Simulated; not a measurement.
Correlation energies from several functionals, in hartree. Species: Zn [Ar] 3d10 4s2; B2+ [He] 2s1; Ra [Rn] 7s2; Re2+ [Xe] 4f14 5d5. Calculated with a radial shooting solver on a logarithmic mesh with Libxc functionals: non-relativistic Kohn-Sham, PBE, spin-polarised, spherical densities, point nucleus. Every spin shell is full or empty, so the densities are truly spherical. Functionals are evaluated on that one density, not self-consistently.

| functional | Zn | B2+ | Ra | Re2+ |
|---|---|---|---|---|
| PW92 | -2.6529 | -0.18949 | -9.1827 | -7.5885 |
| PZ | -2.6488 | -0.18866 | -9.1939 | -7.5879 |
| Chachiyo | -2.6119 | -0.18594 | -9.0854 | -7.5005 |
| PBE | -1.4010 | -0.055411 | -5.4274 | -4.4350 |
| P86 | -1.5954 | -0.057615 | -6.1086 | -4.9792 |
| PW91 | -1.5212 | -0.065173 | -5.8198 | -4.7642 |
| AM05 | -2.4416 | -0.16577 | -8.6623 | -7.1470 |
| OP (B88) | -1.3753 | -0.072827 | -4.6606 | -3.8546 |
| TPSS | -1.4054 | -0.053629 | -5.4257 | -4.4299 |
| revTPSS | -1.4296 | -0.056388 | -5.4736 | -4.4661 |
| SCAN | -1.4250 | -0.052952 | -5.4679 | -4.4751 |
| r2SCAN | -1.4339 | -0.053034 | -5.4885 | -4.4892 |
| Tao-Mo | -1.3362 | -0.038441 | -5.3085 | -4.3315 |

Run times: 4 timed runs behind this needed 0.08 to 0.39 s of wall time each, on one thread of Intel Xeon Platinum 8488C. The hosts were shared, so the times are rough.
